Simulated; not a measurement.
Values are calculated unless marked as measured or tabulated.
All-electron atom: Np3+ in [Hg] 5f4 6p4 6f2 (not the ground configuration). Level of theory: scalar-relativistic Kohn-Sham, PBEsol, spin-polarised, spherical densities, point nucleus; open shells are filled with parallel spins first (spin-orbit coupling, left out, can overturn this in heavy ions) (a radial shooting solver on a logarithmic mesh with Libxc functionals).

Radial electron density D(r) = 4 pi r^2 rho(r):

```
   r/bohr * D(r) (the largest magnitude, 183, reaches the edge; | marks zero)
 0.003128 |                        *
  0.00367 |                            *
 0.004307 |                               *
 0.005054 |                                  *
 0.005931 |                                     *
 0.007016 |                                       *
 0.008234 |                                       *
 0.009662 |                                       *
  0.01134 |                                      *
  0.01331 |                                    *
  0.01562 |                                   *
  0.01832 |                                   *
   0.0215 |                                     *
  0.02524 |                                         *
  0.02961 |                                               *
  0.03475 |                                                    *
  0.04078 |                                                      *
  0.04786 |                                                     *
  0.05616 |                                                *
  0.06591 |                                            *
  0.07734 |                                           *
  0.09076 |                                              *
   0.1065 |                                                   *
    0.125 |                                                   *
   0.1467 |                                             *
   0.1721 |                                    *
    0.202 |                                *
    0.237 |                                  *
   0.2782 |                                     *
   0.3264 |                                   *
   0.3831 |                           *
   0.4496 |                  *
   0.5276 |             *
   0.6191 |           *
   0.7265 |          *
   0.8526 |        *
        1 |      *
    1.184 |    *
    1.389 |  *
     1.63 | *
    1.913 |*
    2.245 |*
    2.634 *
    3.091 *
    3.627 *
    4.257 *
    4.995 *
    5.862 *
    6.879 *
    8.073 *
    9.473 *
    11.12 *
```

D(r) has 4 maxima, at r = 0.00837, 0.0418, 0.116, 0.287 bohr, and minima at 0.0169, 0.0737, 0.205 bohr, inside which lie 1.83, 10.84, 30.11 electrons.

Timing: the run behind this took 0.35 s of wall time on one thread of Arm Neoverse V2. The host was shared with other jobs.
